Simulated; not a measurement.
Consider the ligand exchange at a Zn–C bond: `CO[CH2][ZnH]` + CH₃SH → `C[S][ZnH]` + `COC`.

Calculated with an electronic-structure code (gas phase, PBE0-D4/def2-TZVP geometries, no zero-point term in ΔE). CCSD(T)/CBS is the MP2 limit (def2-TZVPP, def2-QZVPP) plus CCSD(T) − MP2 in def2-TZVPP, frozen cores. This one scheme is used for every species. DFT in def2-TZVPP. B3LYP here is the variant with VWN-RPA as its local correlation; programs differ in this. Scalar relativity is left out up to krypton. One conformer a species, not always the lowest.

`CO[CH2][ZnH]`:

Cartesian coordinates in Å:
```
C -0.201 0.657 1.483
O 0.421 -0.183 0.551
C -0.169 -0.094 -0.735
Zn 0.811 -1.323 -1.911
H 0.308 0.530 2.441
H -0.134 1.711 1.179
H -1.263 0.402 1.606
H -0.122 0.943 -1.105
H -1.240 -0.351 -0.683
H 1.589 -2.293 -2.826
```

CH₃SH:

```xyz
6

C    -0.142    0.354   -0.310
S     0.388   -0.315    1.282
H     0.619    0.213   -1.076
H    -0.287    1.423   -0.157
H    -1.087   -0.082   -0.632
H     0.508   -1.593    0.893
```

`C[S][ZnH]`:

Cartesian coordinates in Å:
```
C -0.714 0.870 0.179
S 0.783 0.237 1.009
Zn 1.303 -1.478 -0.215
H -1.527 0.147 0.206
H -0.514 1.164 -0.851
H -1.023 1.756 0.734
H 1.693 -2.695 -1.063
```

`COC`:

```xyz
9

C     0.063    0.368    1.100
O     0.801   -0.208    0.060
C     0.030   -0.392   -1.093
H    -0.324    1.358    0.820
H     0.728    0.478    1.957
H    -0.788   -0.265    1.390
H    -0.358    0.563   -1.476
H     0.671   -0.842   -1.852
H    -0.824   -1.059   -0.906
```

```
             level  ΔE (kJ/mol)  difference from CCSD(T)/CBS
         revPBE-D4       -113.9                          6.1
           BLYP-D4       -113.3                          6.7
          B3LYP-D4       -117.9                          2.1
      CAM-B3LYP-D4       -116.0                          4.0
           ωB97X-V       -117.0                          3.0
              PBE0       -120.2                         -0.2
             BHLYP       -124.1                         -4.1
RPA@PBE/def2-TZVPP       -105.7                         14.3
      MP2/def2-SVP       -114.0                          6.0
    CCSD/CBS(def2)       -121.4                         -1.4
       CCSD(T)/CBS       -120.0                            0
```

Task: What do rigid-rotor, harmonic-oscillator terms from PBE0-D4/def2-TZVP frequencies (298.15 K, 1 bar) make of the CCSD(T)/CBS value? (An estimate is asked.)

Result: The calculation gave: ΔZPE = +9.8 kJ/mol, ΔH = -110.3 kJ/mol, ΔS = -1 J/(mol·K), ΔG = -110.0 kJ/mol.

Largest T1 diagnostic among the species: 0.014.

Leaving LDA and LC-ωPBE aside and taking each functional with its dispersion term where it has one, the values, not all of them listed here, spread over 11.9 kJ/mol, from BHLYP-D4 to BLYP-D4. LDA lies +3.1 kJ/mol from PBE without D4. From BLYP to BHLYP (50 % exact exchange), in def2-TZVPP and without D4, ΔE moves by −10.9 kJ/mol.

Wall times of runs on species here (6 to 10 atoms): CCSD(T)/def2-SVP single point (2 runs), 0.2 to 0.8 s each; PBE-D4/def2-TZVPP single point (4 runs), 0.4 to 1.9 s each; BHLYP-D4/def2-TZVPP single point (4 runs), 0.4 to 2.4 s each; B3LYP-D4/def2-TZVPP single point (4 runs), 0.5 to 3.4 s each; PBE0-D4/def2-TZVP relaxation (4 runs), 2.7 to 25 s each; PBE0-D4/def2-TZVP vibrational analysis (4 runs), 7.5 to 98 s each. They ran on 4 threads of various Arm Neoverse and Intel Xeon processors. The hosts were shared with other jobs. The program was a development build.
